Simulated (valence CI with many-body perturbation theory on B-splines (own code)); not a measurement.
## Mc XIII: E2, M1 decay

Level of theory: configuration interaction combined with many-body perturbation theory (CI+MBPT): three valence electrons over a frozen Dirac-Fock core [Rn] 5f14, radial functions for each j: 7 s, 7 p, 8 d, 6 f, 4 g, 1 h, with the one-electron correlation potential Σ1 (screened to all orders), the two-electron term Σ2, the three-electron term Σ3, Breit, model QED; selected single and double excitations, second order for the rest, scaled by the run's own slope (own B-spline code, finite nucleus).

No measured levels were compared; by estimate terms of the open shell hold to 2 to 4 % of their energy, and close levels can change places. Excitations out of the core, of the other parity, are not computed and may begin above about 45.4 eV (a cautious bound); beyond it only levels of the ground parity were kept, without lifetimes. The start configuration was taken from a lighter ion of the sequence.

Lines 1 to 50 of 119 in falling wavelength, among levels below 45.396 eV, chosen from the decays that carry over 1 % of a level's rate. Wavelengths and rates use the calculated energies, so an error of 2000 cm⁻¹ moves a line at 8934 Å by 18 % and its rate by three times that or more. Electric multipoles are in the length gauge, E1 and E2 with the static RPA response of the core. Weak lines are less certain than strong ones. Lines between different terms over intervals too small for the method are left out, as are lines whose strength nearly cancels.

Levels are named by their leading jj configuration (3d3/2^4 stands for four electrons in 3d with j = 3/2), which in mixed levels can hold well under half, so a name can repeat and another be missing. Letters in brackets count levels of one name in rising energy.

| λ vac (Å) | Upper | Lower | Type | A (s⁻¹) | Branch % |
| --- | --- | --- | --- | --- | --- |
| 8934 | (6d3/2^2 6d5/2) J=7/2 | (6d3/2^2 6d5/2) J=5/2 [a] | M1 | 1.99e+01 | 75.1 |
| 4108 | (6d3/2 6d5/2^2) J=7/2 [b] | (6d3/2 6d5/2^2) J=7/2 [a] | M1 | 3.22e+01 | 1.9 |
| 4105 | (6d3/2^2 6d5/2) J=5/2 [b] | (6d3/2^2 6d5/2) J=7/2 | M1 | 1.46e+01 | 3.3 |
| 3410 | (6d3/2^2 6d5/2) J=5/2 [b] | (6d3/2^2 6d5/2) J=3/2 | M1 | 9.08e+01 | 20.8 |
| 3190 | (6d3/2 6d5/2^2) J=3/2 [a] | (6d3/2^2 6d5/2) J=5/2 [b] | M1 | 8.33e+01 | 1.3 |
| 3157 | (6d5/2^3) J=3/2 | (6d3/2 6d5/2^2) J=3/2 [b] | M1 | 1.25e+02 | 1.9 |
| 3068 | (6d3/2 6d5/2^2) J=3/2 [b] | (6d3/2 6d5/2^2) J=1/2 | M1 | 9.19e+01 | 2.4 |
| 2914 | (6d3/2 6d5/2^2) J=3/2 [b] | (6d3/2 6d5/2^2) J=3/2 [a] | M1 | 1.36e+02 | 3.5 |
| 2813 | (6d3/2^2 6d5/2) J=5/2 [b] | (6d3/2^2 6d5/2) J=5/2 [a] | M1 | 2.43e+01 | 5.6 |
| 2716 | (6d3/2 6d5/2^2) J=5/2 [a] | (6d3/2^2 6d5/2) J=5/2 [b] | M1 | 5.49e+02 | 17.3 |
| 2298 | (6d5/2^3) J=5/2 | (6d3/2 6d5/2^2) J=3/2 [b] | M1 | 3.39e+02 | 3.8 |
| 2241 | (6d3/2 6d5/2^2) J=5/2 [b] | (6d3/2^2 6d5/2) J=5/2 [b] | M1 | 7.10e+02 | 35.4 |
| 2169 | (6d5/2^3) J=9/2 | (6d3/2 6d5/2^2) J=11/2 | M1 | 1.99e+02 | 3.1 |
| 2161 | (6d3/2 6d5/2^2) J=7/2 [b] | (6d3/2^2 6d5/2) J=5/2 [b] | M1 | 1.88e+02 | 11.4 |
| 2160 | (6d3/2 6d5/2^2) J=7/2 [a] | (6d3/2^2 6d5/2) J=7/2 | M1 | 9.33e+02 | 18.2 |
| 2124 | (6d3/2^2 6d5/2) J=5/2 [a] | (6d3/2^3) J=3/2 | M1 | 2.63e+03 | 100.0 |
| 2088 | (6d3/2 6d5/2 7s) J=7/2 [a] | (6d3/2^2 7s) J=5/2 | M1 | 2.54e+03 | 3.9 |
| 1985 | (6d3/2 6d5/2^2) J=9/2 | (6d3/2^2 6d5/2) J=9/2 | M1 | 1.82e+03 | 61.7 |
| 1945 | (6d3/2 6d5/2^2) J=9/2 | (6d3/2^2 6d5/2) J=7/2 | M1 | 1.12e+03 | 38.0 |
| 1897 | (6d5/2^3) J=3/2 | (6d3/2 6d5/2^2) J=5/2 [b] | M1 | 2.58e+02 | 4.0 |
| 1875 | (6d3/2^2 6d5/2) J=3/2 | (6d3/2^3) J=3/2 | M1 | 2.10e+03 | 99.6 |
| 1809 | (6d3/2 6d5/2^2) J=3/2 [a] | (6d3/2^2 6d5/2) J=1/2 | M1 | 6.47e+02 | 10.3 |
| 1758 | (6d5/2^3) J=9/2 | (6d3/2 6d5/2^2) J=9/2 | M1 | 2.49e+03 | 39.3 |
| 1754 | (6d3/2 6d5/2^2) J=1/2 | (6d3/2^2 6d5/2) J=1/2 | M1 | 3.65e+03 | 92.5 |
| 1739 | (6d3/2 6d5/2^2) J=7/2 [a] | (6d3/2^2 6d5/2) J=5/2 [a] | M1 | 4.19e+03 | 81.7 |
| 1716 | (6d3/2^2 6d5/2) J=7/2 | (6d3/2^3) J=3/2 | E2 | 6.61e+00 | 24.9 |
| 1704 | (6d3/2^2 6d5/2) J=1/2 | (6d3/2^3) J=3/2 | M1 | 7.82e+02 | 95.5 |
| 1704 | (6d3/2^2 6d5/2) J=1/2 | (6d3/2^3) J=3/2 | E2 | 3.37e+01 | 4.1 |
| 1673 | (6d3/2 6d5/2 7s) J=5/2 [a] | (6d3/2^2 7s) J=3/2 | M1 | 2.58e+03 | 3.8 |
| 1653 | (6d5/2^3) J=3/2 | (6d3/2 6d5/2^2) J=5/2 [a] | M1 | 2.05e+03 | 31.5 |
| 1648 | (6d3/2 6d5/2^2) J=3/2 [a] | (6d3/2^2 6d5/2) J=3/2 | M1 | 3.79e+03 | 60.1 |
| 1635 | (6d3/2 6d5/2^2) J=11/2 | (6d3/2^2 6d5/2) J=9/2 | M1 | 1.25e+03 | 98.9 |
| 1634 | (6d3/2 6d5/2^2) J=5/2 [a] | (6d3/2^2 6d5/2) J=7/2 | M1 | 1.16e+02 | 3.6 |
| 1613 | (6d5/2^3) J=9/2 | (6d3/2 6d5/2^2) J=7/2 [a] | M1 | 3.57e+03 | 56.4 |
| 1603 | (6d3/2 6d5/2^2) J=1/2 | (6d3/2^2 6d5/2) J=3/2 | M1 | 2.23e+02 | 5.7 |
| 1590 | (6d5/2^3) J=5/2 | (6d3/2 6d5/2^2) J=7/2 [b] | M1 | 8.18e+02 | 9.3 |
| 1576 | (6d3/2 6d5/2 7s) J=5/2 [b] | (6d3/2^2 7s) J=5/2 | M1 | 1.48e+03 | 1.6 |
| 1556 | (6d5/2^3) J=3/2 | (6d3/2 6d5/2^2) J=1/2 | M1 | 1.53e+03 | 23.4 |
| 1549 | (6d5/2^3) J=5/2 | (6d3/2 6d5/2^2) J=5/2 [b] | M1 | 1.23e+03 | 13.9 |
| 1523 | (6d3/2 6d5/2^2) J=3/2 [b] | (6d3/2^2 6d5/2) J=5/2 [b] | M1 | 2.05e+03 | 53.1 |
| 1515 | (6d5/2^3) J=3/2 | (6d3/2 6d5/2^2) J=3/2 [a] | M1 | 2.36e+03 | 36.2 |
| 1512 | (6d3/2 6d5/2^2) J=5/2 [a] | (6d3/2^2 6d5/2) J=3/2 | M1 | 2.13e+03 | 67.2 |
| 1495 | (6d3/2 6d5/2^2) J=3/2 [a] | (6d3/2^2 6d5/2) J=5/2 [a] | M1 | 1.70e+03 | 27.0 |
| 1449 | (6d3/2 6d5/2^2) J=5/2 [b] | (6d3/2^2 6d5/2) J=7/2 | M1 | 1.04e+03 | 52.1 |
| 1437 | (6d3/2 6d5/2^2) J=7/2 [b] | (6d3/2^2 6d5/2) J=9/2 | M1 | 5.77e+02 | 34.9 |
| 1437 | (6d3/2 6d5/2^2) J=7/2 [b] | (6d3/2^2 6d5/2) J=9/2 | E2 | 3.39e+01 | 2.1 |
| 1416 | (6d3/2 6d5/2^2) J=7/2 [b] | (6d3/2^2 6d5/2) J=7/2 | M1 | 6.53e+02 | 39.5 |
| 1382 | (6d5/2^3) J=5/2 | (6d3/2 6d5/2^2) J=5/2 [a] | M1 | 2.30e+03 | 26.1 |
| 1382 | (6d3/2 6d5/2^2) J=5/2 [a] | (6d3/2^2 6d5/2) J=5/2 [a] | M1 | 3.04e+02 | 9.6 |
| 1285 | (6d5/2^3) J=5/2 | (6d3/2 6d5/2^2) J=3/2 [a] | M1 | 2.48e+03 | 28.1 |

Time and hardware: the run behind this took 1.8 min of wall time on one thread of Intel Xeon at 2.3 GHz. The host was shared, so the time is rough.
